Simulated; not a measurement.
`FCB(Cl)O[SiH3]` at its PBE0-D4/def2-TZVP geometry, where that method's forces vanish. The species carries charge 0 and has multiplicity 1.

| atom | x (Å) | y (Å) | z (Å) |
| --- | --- | --- | --- |
| F1 | 0.7445 | -1.7806 | 1.8099 |
| C2 | -0.1227 | -0.7122 | 1.9394 |
| B3 | -0.2898 | 0.1034 | 0.6057 |
| Cl4 | -1.3894 | 1.5020 | 0.6656 |
| O5 | 0.3466 | -0.2158 | -0.5203 |
| Si6 | 0.3755 | 0.4356 | -2.0533 |
| H7 | -1.0965 | -1.0905 | 2.2757 |
| H8 | 0.2459 | -0.0571 | 2.7391 |
| H9 | 1.3046 | -0.4081 | -2.8354 |
| H10 | -0.9859 | 0.3913 | -2.6367 |
| H11 | 0.8672 | 1.8321 | -1.9898 |

(1) For each bond, give half the difference of the two atoms' forces along it (eV/Å; positive pushes the atoms apart) under PBE-D4, r2SCAN-D4, B3LYP-D4, ωB97M-V in def2-TZVPP. (An estimate is asked.)

Answers

(1) The calculation gave: 
| bond | length (Å) | PBE-D4 | r2SCAN-D4 | B3LYP-D4 | ωB97M-V |
| --- | --- | --- | --- | --- | --- |
| F1–C2 | 1.382 | 0.53 | 0.37 | 0.44 | 0.30 |
| C2–B3 | 1.572 | -0.24 | -0.16 | -0.12 | -0.07 |
| C2–H7 | 1.098 | 0.11 | -0.04 | -0.12 | -0.13 |
| C2–H8 | 1.098 | 0.11 | -0.04 | -0.12 | -0.13 |
| B3–Cl4 | 1.780 | 0.04 | 0.08 | 0.19 | 0.08 |
| B3–O5 | 1.332 | 0.31 | 0.15 | 0.00 | 0.09 |
| O5–Si6 | 1.666 | 0.21 | -0.01 | 0.13 | 0.14 |
| Si6–H9 | 1.479 | 0.05 | -0.03 | -0.11 | -0.14 |
| Si6–H10 | 1.482 | 0.02 | -0.02 | -0.08 | -0.13 |
| Si6–H11 | 1.482 | 0.02 | -0.02 | -0.08 | -0.13 |

B3LYP here is the variant with VWN-RPA as its local correlation; programs differ in this.

Program: an electronic-structure code.

Wall-clock times of runs on this molecule (11 atoms): PBE-D4/def2-TZVPP single point, 2.5 s; PBE0-D4/def2-TZVPP single point, 3.2 s; r2SCAN-D4/def2-TZVPP single point, 4.9 s; B3LYP-D4/def2-TZVPP single point, 4.9 s; wB97M-V/def2-TZVPP single point, 12 s; PBE0-D4/def2-TZVP relaxation, 33 s. They ran on 4 threads of Arm Neoverse V2. The hosts were shared with other jobs. The program was a development build.
